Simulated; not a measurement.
Isolated molecules relaxed with PBE0-D4/def2-TZVP; ΔE leaves out vibrations. CCSD(T)/CBS is the MP2 limit (def2-TZVPP, def2-QZVPP) plus CCSD(T) − MP2 in def2-TZVPP, frozen cores. Functionals use def2-TZVPP. B3LYP here is the variant with VWN-RPA as its local correlation; programs differ in this. For Se outer-core shells are correlated without core-valence functions, which leaves a few kJ/mol of doubt a bond. Scalar relativity is left out up to krypton. Each species was taken in one conformer, which may not be the lowest.

`N[SiH2]C(=O)[SeH]` + `N[SiH](F)S` → `N[SiH2]S[SiH](N)F` + `O=C[SeH]`  (ligand exchange at the Si–C bond)

Task: Is it downhill or uphill in electronic energy at CCSD(T)/CBS, and by how much? (An estimate is asked.)

Result: The calculation gave: Downhill: ΔE = -0.72 eV.

Task: What do these levels give: B3LYP-D4, ωB97X-V, ωB97M-V, PBE, CCSD(T)/def2-TZVPP, HF/def2-QZVPP? (Best estimate.)

Result: The calculation gave: B3LYP-D4 -0.72, ωB97X-V -0.75, ωB97M-V -0.75, PBE -0.67, CCSD(T)/def2-TZVPP -0.72, HF/def2-QZVPP -0.71 eV.

Largest T1 diagnostic among the species: 0.015.

From PBE to PBE0 (25 % exact exchange), in def2-TZVPP and without D4, ΔE moves by −0.05 eV. The D4 term adds −0.09 eV with B3LYP and −0.05 eV with PBE0; it sums over pairs of atoms, weighted by their polarisabilities, and B3LYP, whose exchange is more repulsive, gets the larger term.

Wall times of runs on species here (5 to 13 atoms): PBE0-D4/def2-TZVPP single point (4 runs), 1.6 to 3.2 s each on 2 to 4 threads, plus one NVIDIA H100 GPU for one of the runs; PBE0-D4/def2-TZVP vibrational analysis (2 runs), 69 to 95 s each on 2 threads. They ran on various AMD EPYC, Arm Neoverse and Intel Xeon processors. The hosts and some GPUs were shared, so the times are rough. The program was a development build.
